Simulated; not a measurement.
Basis sets compared for cis-Cu(NH3)2(malonaldehydate)2 (C6H12CuN2O4). The state is a doublet with charge 0. Geometry PBE-D4/def2-SVP. The program on 2 threads of AMD EPYC 7R13 on a shared host and a share (18 GiB) of an NVIDIA H100 80GB HBM3; times are rough, and most runs start from earlier orbitals.

```xyz
25

C     0.439   -2.464   -0.131
C     1.032   -2.475   -1.412
C     0.967   -1.399   -2.319
C    -0.481    1.015    2.455
C     0.898    0.915    2.688
C     1.913    0.831    1.690
Cu   -0.356    0.298   -0.399
N    -2.603   -0.198   -0.736
N    -0.181    2.239   -1.086
O    -0.216   -1.532    0.425
O     0.410   -0.269   -2.163
O    -1.124    1.012    1.350
O     1.771    0.846    0.443
H    -2.920    0.218    0.151
H    -2.691   -1.215   -0.617
H    -3.271    0.076   -1.467
H    -0.811    2.928   -0.658
H    -0.194    2.333   -2.108
H     0.778    2.406   -0.746
H     0.549   -3.402    0.471
H     1.565   -3.383   -1.726
H     1.461   -1.559   -3.312
H    -1.121    1.113    3.370
H     1.224    0.911    3.739
H     2.963    0.754    2.099
```

Single mean-field runs in def2-TZVP are fitted with def2-universal-jkfit.

Binding counts from free atoms (C triplet, Cu doublet, N quartet, O triplet, H doublet) in the same basis, without a counterpoise term.

```
           level  functions  energy (Eh)  HOMO (eV)  LUMO (eV)  binding per atom (eV)  wall time
 PBE-D4/def2-SVP        259   -2285.1783      -3.92      -3.43                   4.49      9.5 s
PBE0-D4/def2-SVP        259   -2285.1912      -5.78      -1.97                   4.33       12 s
```

Question: Estimate the rows for PBE-D4/def2-TZVP (with forces), PBE0-D4/def2-TZVP.

Answer: 
```csv
level,functions,energy (Eh),HOMO (eV),LUMO (eV),binding per atom (eV),wall time
PBE-D4/def2-TZVP (with forces),489,-2286.1503,-4.17,-3.63,4.39,10 s
PBE0-D4/def2-TZVP,489,-2286.1488,-5.97,-2.01,4.24,11 s
```
